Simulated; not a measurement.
Program: an electronic-structure code. Geometries: PBE0-D4/def2-TZVP. ΔE: electronic, gas phase. CBS: MP2 limit from def2 TZ/QZ plus the TZ coupled-cluster correction, frozen cores. Double bonds are as drawn, so ΔE can hold a change between cis and trans. DFT in def2-TZVPP. For Se outer-core shells are correlated without core-valence functions, which leaves a few kJ/mol of doubt a bond. Scalar relativity is left out up to krypton. One conformer a species, not always the lowest.

Consider the redistribution: `[OH][Al]([F])[ZnH]` + `C/C=C(\F)[SeH]` → `[OH][Al]([F])[SeH]` + `C/C=[C](/F)[ZnH]`.

| level | ΔE (kcal/mol) |
| --- | --- |
| ωB97X-V | -24.9 |
| CCSD/def2-TZVPP | -26.0 |

Q: What does CCSD(T)/CBS give? (An estimate is asked.)

A: The calculation gave: -26.6 kcal/mol. The listed levels differ from it by 1.7, 0.6 kcal/mol.

Largest T1 diagnostic among the species: 0.015.

From PBE to PBE0 (25 % exact exchange), in def2-TZVPP and without D4, ΔE moves by −1.4 kcal/mol.

CCSD(T)/CBS has its own doubt, a few kJ/mol and more with outer-core shells, so smaller differences from it don't rank the levels.

Wall times of runs on species here (6 to 10 atoms): PBE0-D4/def2-TZVPP single point (4 runs), 2.9 to 5.5 s each; CCSD(T)/def2-TZVPP single point (2 runs), 2.3 to 3.8 min each. They ran on 2 to 4 threads of various Arm Neoverse processors. The hosts were shared, and the program was a development build.
